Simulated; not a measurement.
Values are calculated unless marked as measured or tabulated.
Species: B. Configuration: [He] 2s2 2p1. Code: a radial shooting solver on a logarithmic mesh with Libxc functionals. Model: non-relativistic Kohn-Sham, PBE, spin-polarised, spherical densities, point nucleus; open shells are filled with parallel spins first.

Normalised radial functions P(r) = r R(r), r in bohr:

| r | 1s down | 2s up |
|---|---|---|
| 0.01918 | 0.3634 | 0.0792 |
| 0.0238 | 0.4407 | 0.0961 |
| 0.02954 | 0.5315 | 0.1158 |
| 0.03666 | 0.6365 | 0.1385 |
| 0.0455 | 0.7560 | 0.1642 |
| 0.05647 | 0.8884 | 0.1925 |
| 0.07009 | 1.0306 | 0.2223 |
| 0.08698 | 1.1768 | 0.2521 |
| 0.108 | 1.3176 | 0.2792 |
| 0.134 | 1.4405 | 0.2996 |
| 0.1663 | 1.5293 | 0.3082 |
| 0.2064 | 1.5669 | 0.2986 |
| 0.2561 | 1.5371 | 0.2640 |
| 0.3179 | 1.4303 | 0.1978 |
| 0.3945 | 1.2481 | 0.0961 |
| 0.4897 | 1.0073 | -0.0408 |
| 0.6077 | 0.7393 | -0.2053 |
| 0.7542 | 0.4831 | -0.3817 |
| 0.9361 | 0.2741 | -0.5487 |
| 1.162 | 0.1315 | -0.6770 |
| 1.442 | 0.0512 | -0.7374 |
| 1.79 | 0.0154 | -0.7141 |
| 2.221 | 0.0034 | -0.6126 |
| 2.756 | 0.0005 | -0.4609 |
| 3.421 | 0.0000 | -0.2999 |
| 4.246 | 0.0000 | -0.1661 |
| 5.27 | 0.0000 | -0.0763 |
| 6.54 | 0.0000 | -0.0279 |
| 8.117 | 0.0000 | -0.0077 |

1s down: eigenvalue -180.22 eV, 0 radial nodes, <r> = 0.329 bohr, 90 % of the charge inside 0.592 bohr. 2s up: eigenvalue -9.903 eV, 1 radial node at r = 0.461 bohr, <r> = 1.94 bohr, 90 % of the charge inside 3.09 bohr.

Cost: the calculation behind this needed 0.06 s on one thread (processor not recorded).
